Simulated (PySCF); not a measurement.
# Trend along the halogens: MIn cations

PBE0 with double-zeta basis sets in PySCF, for the lowest determinant that a PBE0 search found; no spin–orbit coupling. De refers to high-spin ground-configuration atoms (the charge goes to the atom of lower measured ionisation energy or higher electron affinity, which is not always the lowest computed limit). A positive dipole points towards In; it is taken about the centre of mass and depends on that origin.

```tsv
M	basis	charged atom	state (unpaired electrons)	Re (Å)	ωe (cm⁻¹)	De (eV)	μ (D)
F	def2-SVP	In+	doublet (σ ↑)	1.951	542	1.04	3.68
Cl	x2c-SVPall	In+	doublet (σ ↑)	2.331	325	0.77	3.08
At	def2-SVP	In+	doublet (π ↑)	3.386	75.5	n/a	6.10
```

The shortest bond is that of InF⁺ (1.951 Å), the longest that of InAt⁺ (3.386 Å).

The rows differ in basis set, which adds steps of its own.

The state changes along the series, so neighbouring rows are not always alike in their bonding.

These are scalar-relativistic numbers at best; spin–orbit coupling would shift them, the dissociation energy most. For an ion De counts to the pair picked by the measured ionisation energies or electron affinities, which need not be the lowest pair at this level. States were picked by a PBE0 search and need not be the measured ground states.
